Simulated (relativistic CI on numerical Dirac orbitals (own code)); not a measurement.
**Fr43+: q coefficients and field-shift factors**

Computed by Dirac-Coulomb-Breit CI, separate exchange-only KLI orbitals for each configuration, derivatives by finite differences, unscaled Slater integrals, QED left out (own radial code, finite nucleus).

Configuration list (outside the closed core [Ar] 3d10): 4s²4p⁶4d⁸, 4s²4p⁶4d⁷4f, 4s²4p⁵4d⁹, 4s²4p⁴4d¹⁰, 4s4p⁶4d⁹, 4s²4p⁵4d⁸4f, 4s4p⁶4d⁸4f, 4p⁶4d¹⁰. Levels of other configurations are missing.

With x = (α/α₀)² − 1 an excitation energy changes as ω = ω₀ + qx; K = 2q/ω₀ is the relative enhancement. Terms are leading LS components, so labels can repeat. The field-shift factor is F = δν/δ⟨r²⟩ for the transition from the lowest level.

Lowest level 4s²4p⁶4d⁸ ³F4.

```csv
Level,ω₀ (cm⁻¹),q (cm⁻¹),K,F (GHz/fm²)
4s²4p⁶4d⁸ ¹D2,35692,-163.7,-0.00917,-0.715
4s²4p⁶4d⁸ ³P0,119073,7480,0.126,0.975
4s²4p⁶4d⁸ ³F3,319633,338600,2.12,17.9
4s²4p⁶4d⁸ ³P2,358154,340200,1.9,18
4s²4p⁶4d⁸ ³P1,376358,340100,1.81,18.7
4s²4p⁶4d⁸ ¹G4,381001,335600,1.76,18.7
4s²4p⁶4d⁸ ³F2,669437,678100,2.03,35.2
4s²4p⁶4d⁸ ¹S0,770361,674600,1.75,36.7
4s²4p⁶4d⁷4f ³G°4,2054183,22450,0.0219,55.4
4s²4p⁶4d⁷4f ³D°3,2061655,98570,0.0956,52.9
4s²4p⁶4d⁷4f ⁵G°5,2065380,21550,0.0209,56.6
4s²4p⁶4d⁷4f ³P°2,2073791,118300,0.114,52
4s²4p⁶4d⁷4f ³F°2,2085913,37390,0.0358,54.5
4s²4p⁶4d⁷4f ⁵H°6,2091133,20490,0.0196,56.8
4s²4p⁶4d⁷4f ³I°7,2100807,7227,0.00688,56.7
4s²4p⁶4d⁷4f ³D°1,2103029,36370,0.0346,53.2
4s²4p⁵4d⁹ ³F°4,2107614,376200,0.357,44
4s²4p⁵4d⁹ ¹D°2,2117505,226600,0.214,50.3
4s²4p⁶4d⁷4f ³G°4,2117555,18980,0.0179,55.3
4s²4p⁶4d⁷4f ³F°3,2129199,32700,0.0307,56.2
4s²4p⁵4d⁹ ³D°3,2138392,197300,0.185,54
4s²4p⁶4d⁷4f ³P°0,2152994,19010,0.0177,56.6
4s²4p⁶4d⁷4f ³H°6,2160253,90470,0.0838,62
```

At this charge energies of transitions that change n are usually good to better than 1 %, and those within a shell (Δn = 0) to a few per cent.
